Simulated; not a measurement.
Es3+, 96 electrons, occupied as [Rn] 5f10. All-electron calculation, scalar-relativistic Kohn-Sham, PBEsol, spin-unpolarised, spherical densities, finite nucleus; Fermi nuclear charge, rms radius 5.85 fm (estimated from 0.836 A^(1/3) + 0.57 fm). Program: a radial shooting solver on a logarithmic mesh with Libxc functionals.

Local quantities along the radius. ELF = 1/(1 + alpha^2) is the electron localisation function; alpha = (tau - tau_W)/tau_unif compares the Pauli kinetic energy density with that of the uniform gas. tau is taken from the large components.

r (bohr)    ELF    alpha
0.001505  0.999  0.02607
0.002056  0.999  0.03405
0.002808  0.998  0.04770
0.003836  0.995  0.07317
0.005241  0.984   0.1258
0.00716   0.943   0.2464
0.009782  0.776   0.5375
0.01336   0.452    1.100
0.01826   0.341    1.390
0.02494   0.545   0.9140
0.0338    0.738   0.5955
0.04618   0.654   0.7269
0.06309   0.365    1.319
0.08619   0.514   0.9722
0.1177    0.698   0.6571
0.1609    0.385    1.265
0.2198    0.493    1.015
0.3002    0.708   0.6418
0.4102    0.360    1.332
0.5603    0.502   0.9969
0.7655    0.595   0.8257
1.046     0.431    1.149
1.417     0.529   0.9429
1.936     0.463    1.077
2.645     0.121    2.695
3.614     0.004    15.45
4.937     0.000    224.5

On this mesh the ELF has minima near r = 0.018, 0.063, 0.19, 0.48, 1.0 bohr, which separate the shells, and maxima near 0.034 (0.74), 0.12 (0.70), 0.30 (0.71), 0.65 (0.63), 1.7 (0.54).

Self-consistent cycle (total energy in hartree, residual of the potential): 1: -33754.33244, 3e+01; 2: -33781.60620, 1e+01; 3: -33785.53256, 2e+00; 4: -33784.63239, 1e+00; 5: -33784.96350, 4e-01; 6: -33784.99887, 7e-02; 7: -33785.00126, 3e-03; 8: -33785.00131, 5e-03; 9: -33785.00135, 4e-04; 10: -33785.00135, 3e-04; 11: -33785.00135, 1e-04; 12: -33785.00135, 5e-06; 13: -33785.00135, 5e-08; 14: -33785.00135, 1e-08.

Cost: the run behind this took 0.23 s (wall time) on one thread (processor not recorded).
